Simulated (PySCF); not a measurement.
C4H5Cl. Atoms are numbered in the order given.

```xyz
10

C     -0.4405     2.0780     0.0000
C      0.6018     1.2364     0.0000
C      0.5413    -0.2254     0.0000
C      1.6233    -1.0189     0.0000
Cl    -1.0578    -0.9556     0.0000
H     -1.4680     1.7078     0.0000
H     -0.2865     3.1592     0.0000
H      1.6223     1.6345     0.0000
H      2.6199    -0.5711     0.0000
H      1.5402    -2.1060     0.0000
```
Charge 0, spin multiplicity 1.

Geometry optimised at B3LYP-D3(BJ)/def2-SVP. Other conformers were not sampled.

Calculation: ωB97X/def2-TZVP run with PySCF.

ESP charges are fitted to the potential on shells at 1.4 to 2.0 van der Waals radii. Atomic charges (e):

```
atom    IAO  ESP fit  meta-Löwdin  Mulliken
----  -----  -------  -----------  --------
C1    -0.29    -0.47        -0.24     -0.27
C2    -0.14    -0.06        -0.11     -0.15
C3     0.02     0.14         0.05      0.12
C4    -0.32    -0.49        -0.26     -0.31
Cl5   -0.06    -0.09        -0.08     -0.09
H6     0.16     0.21         0.13      0.14
H7     0.16     0.20         0.13      0.14
H8     0.15     0.14         0.12      0.13
H9     0.16     0.21         0.13      0.14
H10    0.17     0.22         0.14      0.15
```

Task: Give the Mayer and Wiberg (Löwdin basis) orders of the bonds. (The exact figures need the calculation; the answer reports its results.)

Result: 
```csv
bond,Mayer,Wiberg
C1–C2,1.87,2.12
C2–C3,1.03,1.27
C3–C4,1.79,2.07
C3–Cl5,1.10,1.59
C1–H6,0.97,0.89
C1–H7,0.98,0.89
C2–H8,0.95,0.81
C4–H9,0.97,0.88
C4–H10,0.97,0.89
```
